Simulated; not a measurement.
Values are calculated unless marked as measured or tabulated.
All-electron atom: the americium ion Am2+ in [Rn] 5f6 6d1 (not the ground configuration). Code: a radial shooting solver on a logarithmic mesh with Libxc functionals. Model: scalar-relativistic Kohn-Sham, r2SCAN, spin-polarised, spherical densities, finite nucleus; open shells are filled with parallel spins first (spin-orbit coupling, left out, can overturn this in heavy ions); meta-GGA in the generalised Kohn-Sham scheme; Fermi nuclear charge, rms radius 5.9048 fm.

Radial electron density D(r) = 4 pi r^2 rho(r):

r (bohr)  D(r) (e/bohr)   spin D(r)
0.001148          31.01  -0.0000802
0.001336          37.26  -0.0000959
0.001555          44.50   -0.000114
0.001825          53.22   -0.000135
0.002125          62.54   -0.000158
0.002474          72.78   -0.000183
0.00288           83.76   -0.000209
0.003379          95.75   -0.000240
0.003934          107.1   -0.000270
0.00458           117.7   -0.000304
0.005375          127.3   -0.000345
0.006257          134.2   -0.000395
0.007284          138.0   -0.000464
0.008548          138.5   -0.000571
0.009951          135.6   -0.000727
0.01158           130.5   -0.000961
0.01359           124.7    -0.00132
0.01583           121.4    -0.00177
0.01842           123.0    -0.00233
0.02162           132.0    -0.00294
0.02517           147.1    -0.00340
0.0293            165.4    -0.00349
0.03439           182.0    -0.00283
0.04003           188.7    -0.00101
0.0466            183.2     0.00265
0.05469           167.7      0.0101
0.06367           153.2      0.0244
0.07412           149.6      0.0538
0.08629           160.3       0.113
0.1013            177.4       0.230
0.1179            182.1       0.415
0.1372            165.6       0.681
0.161             134.8        1.02
0.1875            115.0        1.31
0.2183            117.0        1.45
0.2561            130.8        1.29
0.2982            131.1       0.848
0.3471            109.1       0.288
0.4073            75.54     -0.0401
0.4742            53.07       0.276
0.5521            45.07        1.37
0.6479            42.98        3.13
0.7542            37.95        4.68
0.878             29.51        5.56
1.03              21.24        5.58
1.2               16.09        4.90
1.396             12.70        3.86
1.639             9.487        2.73
1.908             6.428        1.84
2.221             3.788        1.19
2.586             1.938       0.738
3.034            0.8390       0.425
3.532            0.3463       0.231
4.112            0.1337       0.110
4.826           0.04438      0.0411
5.618           0.01318      0.0128
6.54           0.003086     0.00306
7.675         0.0004827    0.000482

D(r) has 4 maxima, at r = 0.00802, 0.0404, 0.113, 0.277 bohr, and minima at 0.0163, 0.0712, 0.198 bohr, inside which lie 1.82, 10.78, 30.09 electrons.

Cost: the run behind this needed 0.29 s (wall time) on one thread (processor not recorded).
